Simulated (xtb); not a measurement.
xtb input (GFN2-xTB):

```bash
xtb mol.xyz --gfn 2 --sp --chrg 1 --uhf 1
```
mol.xyz:
```
3

Ge     0.01086032    -0.00616844     0.41757255
F      0.63163470     1.16043427    -0.74230093
F     -0.67024917    -1.13850205    -0.74240146
```

Output:

```
-----------------------------------------------------------
     |                   =====================                   |
     |                           x T B                           |
     |                   =====================                   |
     |                         S. Grimme                         |
     |          Mulliken Center for Theoretical Chemistry        |
     |                    University of Bonn                     |
      -----------------------------------------------------------

   xtb is free software: you can redistribute it and/or modify it under
   the terms of the GNU Lesser General Public License as published by
   the Free Software Foundation, either version 3 of the License, or
   (at your option) any later version.

   xtb is distributed in the hope that it will be useful,
   but WITHOUT ANY WARRANTY; without even the implied warranty of
   MERCHANTABILITY or FITNESS FOR A PARTICULAR PURPOSE.  See the
   GNU Lesser General Public License for more details.

   Cite this work as:
   * C. Bannwarth, E. Caldeweyher, S. Ehlert, A. Hansen, P. Pracht,
     J. Seibert, S. Spicher, S. Grimme, WIREs Comput. Mol. Sci., 2020, 11,
     e01493. DOI: 10.1002/wcms.1493

   for GFN2-xTB:
   * C. Bannwarth, S. Ehlert and S. Grimme., J. Chem. Theory Comput., 2019,
     15, 1652-1671. DOI: 10.1021/acs.jctc.8b01176
   for GFN1-xTB:
   * S. Grimme, C. Bannwarth, P. Shushkov, J. Chem. Theory Comput., 2017,
     13, 1989-2009. DOI: 10.1021/acs.jctc.7b00118
   for GFN0-xTB:
   * P. Pracht, E. Caldeweyher, S. Ehlert, S. Grimme, ChemRxiv, 2019, preprint.
     DOI: 10.26434/chemrxiv.8326202.v1
   for GFN-FF:
   * S. Spicher and S. Grimme, Angew. Chem. Int. Ed., 2020, 59, 15665-15673.
     DOI: 10.1002/anie.202004239

   for ALPB and GBSA implicit solvation:
   * S. Ehlert, M. Stahn, S. Spicher, S. Grimme, J. Chem. Theory Comput.,
     2021, 17, 4250-4261. DOI: 10.1021/acs.jctc.1c00471

   for ddCOSMO and CPCM-X implicit solvation:
   * M. Stahn, S. Ehlert, S. Grimme, J. Phys. Chem. A,
     2023, XX, XXXX-XXXX. DOI: 10.1021/acs.jpca.3c04382

   for DFT-D4:
   * E. Caldeweyher, C. Bannwarth and S. Grimme, J. Chem. Phys., 2017,
     147, 034112. DOI: 10.1063/1.4993215
   * E. Caldeweyher, S. Ehlert, A. Hansen, H. Neugebauer, S. Spicher,
     C. Bannwarth and S. Grimme, J. Chem. Phys., 2019, 150, 154122.
     DOI: 10.1063/1.5090222
   * E. Caldeweyher, J.-M. Mewes, S. Ehlert and S. Grimme, Phys. Chem. Chem. Phys.
     2020, 22, 8499-8512. DOI: 10.1039/D0CP00502A

   for sTDA-xTB:
   * S. Grimme and C. Bannwarth, J. Chem. Phys., 2016, 145, 054103.
     DOI: 10.1063/1.4959605

   in the mass-spec context:
   * V. Asgeirsson, C. Bauer and S. Grimme, Chem. Sci., 2017, 8, 4879.
[...]
         8        2.0000           -0.8435612             -22.9545
         9        1.0000           -0.8185146             -22.2729 (HOMO)
        10                         -0.6106250             -16.6160 (LUMO)
        11                         -0.5183982             -14.1063
        12                         -0.5002680             -13.6130
        13                         -0.3927880             -10.6883
        14                         -0.3866116             -10.5202
       ...                                ...                  ...
        17                          0.3628732               9.8743
      -------------------------------------------------------------
                  HL-Gap            0.2078896 Eh            5.6570 eV
             Fermi-level           -0.7728038 Eh          -21.0291 eV

 SCC (total)                   0 d,  0 h,  0 min,  0.005 sec
 SCC setup                      ...        0 min,  0.000 sec (  2.994%)
 Dispersion                     ...        0 min,  0.000 sec (  1.543%)
 classical contributions        ...        0 min,  0.000 sec (  0.569%)
 integral evaluation            ...        0 min,  0.001 sec ( 13.553%)
 iterations                     ...        0 min,  0.003 sec ( 61.814%)
 molecular gradient             ...        0 min,  0.001 sec ( 15.689%)
 printout                       ...        0 min,  0.000 sec (  2.499%)

         :::::::::::::::::::::::::::::::::::::::::::::::::::::
         ::                     SUMMARY                     ::
         :::::::::::::::::::::::::::::::::::::::::::::::::::::
         :: total energy             -10.894439185687 Eh    ::
         :: gradient norm              0.022063507542 Eh/a0 ::
         :: HOMO-LUMO gap              5.656963858488 eV    ::
         ::.................................................::
         :: SCC energy               -10.899746638714 Eh    ::
         :: -> isotropic ES            0.115960417623 Eh    ::
         :: -> anisotropic ES          0.000408801486 Eh    ::
         :: -> anisotropic XC         -0.001093532144 Eh    ::
         :: -> dispersion             -0.000743259359 Eh    ::
         :: repulsion energy           0.005307453028 Eh    ::
         :: add. restraining           0.000000000000 Eh    ::
         :: total charge               1.000000000219 e     ::
         :::::::::::::::::::::::::::::::::::::::::::::::::::::

           -------------------------------------------------
          |                Property Printout                |
           -------------------------------------------------

    * Orbital Energies and Occupations

         #    Occupation            Energy/Eh            Energy/eV
      -------------------------------------------------------------
         1        2.0000           -1.1760284             -32.0014
         2        2.0000           -1.1546457             -31.4195
         3        2.0000           -1.0187525             -27.7217
         4        2.0000           -0.8653068             -23.5462
         5        2.0000           -0.8651679             -23.5424
         6        2.0000           -0.8604967             -23.4153
         7        2.0000           -0.8521708             -23.1887
         8        2.0000           -0.8435612             -22.9545
         9        1.0000           -0.8185146             -22.2729 (HOMO)
        10                         -0.6106250             -16.6160 (LUMO)
Note: The following floating-point exceptions are signalling: IEEE_UNDERFLOW_FLAG IEEE_DENORMAL
normal termination of xtb
        11                         -0.5183982             -14.1063
        12                         -0.5002680             -13.6130
        13                         -0.3927880             -10.6883
        14                         -0.3866116             -10.5202
        15                         -0.3293434              -8.9619
        16                         -0.0650141              -1.7691
        17                          0.3628732               9.8743
      -------------------------------------------------------------
                  HL-Gap            0.2078896 Eh            5.6570 eV
             Fermi-level           -0.7728038 Eh          -21.0291 eV

     #   Z          covCN         q      C6AA      α(0)
     1  32 Ge       1.429     0.796   243.611    32.899
     2   9 F        0.715     0.102     8.548     3.452
     3   9 F        0.715     0.102     8.548     3.452

 Mol. C6AA /au·bohr⁶  :        436.342678
 Mol. C8AA /au·bohr⁸  :      29316.099761
 Mol. α(0) /au        :         39.804237

Wiberg/Mayer (AO) data.
largest (>0.10) Wiberg bond orders for each atom

 ---------------------------------------------------------------------------
     #   Z sym  total        # sym  WBO       # sym  WBO       # sym  WBO
 ---------------------------------------------------------------------------
     1  32 Ge   2.486 --     2 F    1.243     3 F    1.243
     2   9 F    1.555 --     1 Ge   1.243     3 F    0.312
     3   9 F    1.555 --     1 Ge   1.243     2 F    0.312
 ---------------------------------------------------------------------------

Topologies differ in total number of bonds
Writing topology from bond orders to xtbtopo.mol

molecular dipole:
                 x           y           z       tot (Debye)
 q only:        0.009      -0.005       0.341
   full:        0.028      -0.016       1.083       2.754
molecular quadrupole (traceless):
                xx          xy          yy          xz          yz          zz
 q only:       -0.621       0.818       0.360       0.035      -0.020       0.261
  q+dip:       -0.955       0.432      -0.437       0.068      -0.038       1.393
   full:        0.329      -1.208      -1.119      -0.006       0.003       0.790

           -------------------------------------------------
          | TOTAL ENERGY              -10.894439185687 Eh   |
          | GRADIENT NORM               0.022063507542 Eh/α |
          | HOMO-LUMO GAP               5.656963858488 eV   |
           -------------------------------------------------

------------------------------------------------------------------------
------------------------------------------------------------------------
 total:
 SCF:
```
